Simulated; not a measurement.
The numbers below are computed, except where a source is named.
Species: Rn48+. Configuration: [Ar] 3d10 4s1.5 4p6 4d2 5d0.5 (fractional occupations, a model configuration). Code: a radial shooting solver on a logarithmic mesh with Libxc functionals. Model: scalar-relativistic Kohn-Sham, exchange-only r2SCAN, spin-polarised, spherical densities, finite nucleus; open shells are filled with parallel spins first (spin-orbit coupling, left out, can overturn this in heavy ions); meta-GGA in the generalised Kohn-Sham scheme; Fermi nuclear charge, rms radius 5.6915 fm.

Normalised radial functions P(r) = r R(r), r in bohr:

```
   r/bohr * 4s down, o 4d down (the largest magnitude, 2.06, reaches the edge; | marks zero, & curves that meet)
0.0007532                             o  *
 0.000973                             o  *
 0.001257                             o   *
 0.001624                             o    *
 0.002097                             o     *
 0.002709                             o     *
   0.0035                             o      *
 0.004521                             o       *
 0.005839                             o       *
 0.007543                             o       *
 0.009744                             o     *
  0.01259                             |o  *
  0.01626                             |&
    0.021                          *  | o
  0.02713                     *       |  o
  0.03477                  *          |    o
  0.04491                 *           |       o
  0.05801                      *      |           o
  0.07494                             | *            o
   0.0968                             |            *   o
    0.125                             |            o   *
   0.1615                             |  o      *
   0.2086                  o  *       |
   0.2695     *o                      |
   0.3482  *o                         |
   0.4497           o*                |
   0.5809                     o *     |
   0.7504                           o*|
   0.9694                             &
    1.252                             &
    1.617                             &
```

4s down: eigenvalue -3131.0 eV, 3 radial nodes at r = 0.0173, 0.0709, 0.187 bohr, <r> = 0.325 bohr, 90 % of the charge inside 0.460 bohr. 4d down (empty): eigenvalue -2550.7 eV, 1 radial node at r = 0.173 bohr, <r> = 0.335 bohr, 90 % of the charge inside 0.487 bohr.

Timing: the calculation behind this took 0.33 s of wall time on one thread (processor not recorded).
